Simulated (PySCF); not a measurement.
**A survey of 31P NMR shifts**

[PySCF 2.14.0 with density-fitted response routines: GIAO PBE0/pcSseg-1 shieldings; structure optimised with GFN2-xTB; one computed conformer; one averaged value for each set of equivalent atoms; in vacuum; non-relativistic Hamiltonian]

Shieldings were converted by a linear fit to measured shifts: 31P (scatter 18.1 ppm rms vs H3PO4, solution or neat liquid). Occasional misses reach two or three times the rms, and more in compound classes unlike the fitted ones.

Task: Give the 31P shifts of `COc1cpc([SiH3])s1`, `CC=[P@]1(P)C=C(F)CC1`.

Result: 
```
                                                        compound                                            environment  δ (ppm)
                                               COc1cpc([SiH3])s1         phosphorus bonded to 2 C, in a 5-membered ring    241.8
[CH3:1][CH:2]=[P@:3]1([PH2:4])[CH:5]=[C:6]([F:7])[CH2:8][CH2:9]1  P3: phosphorus bonded to 3 C, P, in a 5-membered ring      3.6
[CH3:1][CH:2]=[P@:3]1([PH2:4])[CH:5]=[C:6]([F:7])[CH2:8][CH2:9]1                        P4: phosphorus bonded to P, 2 H   -125.2
```

Task: Order these by 31P shift, lowest first.
A. CP(C)c1ccco1
B. CC(C)c1occp1
C. C#CP1CCOCC1
D. FC(F)(F)c1cpccn1

Result: C (-82.9 ppm, phosphorus bonded to 3 C, in a 6-membered ring), A (-49.5 ppm, phosphorus bonded to 3 C), B (93.6 ppm, phosphorus bonded to 2 C, in a 5-membered ring), D (238.5 ppm, phosphorus bonded to 2 C, in a 6-membered ring).

Timing: 6 timed runs behind this (PBE0/pcSseg-1 NMR shielding; inputs of 13 to 20 atoms) needed 25 s to 2 min of wall time each (median 50 s), on one thread of various Arm Neoverse and Intel Xeon processors (where recorded). Some hosts were shared with other jobs.
